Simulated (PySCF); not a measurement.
How methods differ on the excitation energy of At²⁺

At²⁺ [Xe] 4f14 5d10 6s2 6p3 (4S) → At²⁺ [Xe] 4f14 5d10 6s2 6p2 7s1 (4P), as a difference of total energies. Computed with PySCF 2.14 in aug-cc-pwCVDZ-PP with ECP60MDF, with scalar relativity through the core potential. Correlated levels: valence and next inner shell: nothing frozen outside the core potential. The calculations carry no spin-orbit coupling.

```json
{"method": "UHF", "excitation energy (cm⁻¹)": "109400"}
{"method": "MP2 (valence and next inner shell)", "excitation energy (cm⁻¹)": "108880"}
{"method": "SCS-MP2 (valence and next inner shell)", "excitation energy (cm⁻¹)": "108680"}
{"method": "CCSD (valence and next inner shell)", "excitation energy (cm⁻¹)": "108320"}
{"method": "CCSD(T) (valence and next inner shell)", "excitation energy (cm⁻¹)": "107950"}
```

Spin-orbit coupling is strong in these open shells (close to jj coupling). The scalar numbers leave it out and a first-order estimate fails, so it can dominate the gap to the real levels.

The promoted electron is Rydberg-like, and one or two diffuse shells describe it only roughly, which tends to raise the upper state.
